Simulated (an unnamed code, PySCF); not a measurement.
Species: C2H2Cl2, charge 0, singlet. C2H2Cl2 (SMILES Cl/C=C\Cl).
B3LYP-D3(BJ)/def2-TZVP minimum from the unnamed code:
```xyz
6

Cl     1.6740     0.3460    -0.0608
C      0.6009    -0.9985    -0.0230
C     -0.7203    -0.9160     0.0254
Cl    -1.6180     0.5515     0.0597
H      1.0911    -1.9607    -0.0419
H     -1.3262    -1.8099     0.0466
```
Charge 0, spin multiplicity 1.

Quantity: enthalpy of formation at 298 K (by atomisation, with ideal-gas terms from PySCF's Hessian at B3LYP-D3(BJ)/def2-TZVP and the atoms' measured values of the G2/97 table; no spin-orbit terms), in kJ/mol. UHF or UKS for unpaired electrons; spin-orbit terms are left out. CBS(X,Y): correlation extrapolated as X^-3, Hartree-Fock from the larger set. A bracket is a step between two methods taken in the basis named. Functionals run without relativity, which enters their misses. Double hybrids freeze cores in their MP2 part. '+ core + X2C': CCSD(T) terms for core correlation (cc-pwCVTZ, 1s frozen past Ne) and scalar relativity (cc-pVTZ-DK). Where a partner has so few electrons that a lower coupled-cluster level is exact, that level stands in.

Measured: 1.1 kcal/mol, 4.6 kJ/mol (CRC Handbook, as tabulated in the package chemicals); atomic spin-orbit terms, which the calculations lack, would raise the computed values.

Task: How far off this value is PBE/def2-TZVPD (unnamed code), in which direction, and which of these levels come nearer: r2SCAN/def2-TZVPD, B3LYP/def2-TZVPD, PBE0/def2-TZVPD, wB97M-V/def2-TZVPD, B2PLYP/def2-TZVPD, CCSD(T)/CBS(cc-pV(T+d)Z,cc-pV(Q+d)Z) + core + X2C?

Result: PBE gives -87.2 kJ/mol, 91.8 kJ/mol below it. Errors of the others: r2SCAN/def2-TZVPD (unnamed code) -25.1; B3LYP/def2-TZVPD (unnamed code) 25.3; PBE0/def2-TZVPD (unnamed code) -33.3; wB97M-V/def2-TZVPD (unnamed code) -16.6; B2PLYP/def2-TZVPD (unnamed code) 24.9; CCSD(T)/CBS(cc-pV(T+d)Z,cc-pV(Q+d)Z) + core + X2C (unnamed code) -12.1; CCSD(T)/CBS(cc-pV(T+d)Z,cc-pV(Q+d)Z) + [CCSDT(Q) - CCSD(T)]/cc-pV(D+d)Z + core + X2C (unnamed code) -14.5 kJ/mol. Nearer than PBE: r2SCAN/def2-TZVPD, B3LYP/def2-TZVPD, PBE0/def2-TZVPD, wB97M-V/def2-TZVPD, B2PLYP/def2-TZVPD, CCSD(T)/CBS(cc-pV(T+d)Z,cc-pV(Q+d)Z) + core + X2C, CCSD(T)/CBS(cc-pV(T+d)Z,cc-pV(Q+d)Z) + [CCSDT(Q) - CCSD(T)]/cc-pV(D+d)Z + core + X2C. The highest level lies far from the tabulated value, which was not checked at its source: the omitted atomic spin-orbit terms, mainly those of the two Cl atoms, account for part of the gap; for the rest, other missing terms or a fault of the table are possible.
